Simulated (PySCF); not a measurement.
# Mt⁷⁷⁺: ionisation energy

Mt⁷⁷⁺ [Ar] 3d10 4s2 4p2 [4p1/2^2, M_J = 0] → Mt⁷⁸⁺ [Ar] 3d10 4s2 4p1 [4p1/2^1, M_J = 1/2], as a difference of total energies. Calculation: PySCF 2.14, in an uncontracted even-tempered set (15 s from 17 bohr⁻², ratio 2.8; 14 p from 22 bohr⁻², ratio 2.8; 8 d from 40 bohr⁻², ratio 2.8; 4 f from 90 bohr⁻², ratio 3); the two-component X2C-1e Hamiltonian. Correlated levels: [Ne] frozen; the 60 highest virtual spinors dropped. "Screened" scales the spin-orbit matrix elements by Boettger's factors to mimic the two-electron term; Breit and QED terms are absent.

```json
{"method": "GHF (spin-free)", "ionisation energy (eV)": "6417.8"}
{"method": "GMP2 (spin-free)", "ionisation energy (eV)": "6418.9"}
{"method": "GHF (screened spin-orbit)", "ionisation energy (eV)": "7012.8"}
{"method": "GMP2 (screened spin-orbit)", "ionisation energy (eV)": "7014.3"}
```

Breit and QED terms and the two-electron picture change are absent.

The spin-free rows relax to the high-spin LS determinant and lack the spin-orbit shift.

The labels give the starting determinants; with spin-orbit coupling the two ends relaxed to ⟨J²⟩ = 0.00, ⟨L²⟩ = 1.56, ⟨S²⟩ = 1.56 and ⟨J²⟩ = 0.75, ⟨L²⟩ = 2.32, ⟨S²⟩ = 1.07.

For comparison: 7030 ± 120 eV (theoretical estimate listed by NIST; NIST Atomic Spectra Database, ionization energies).
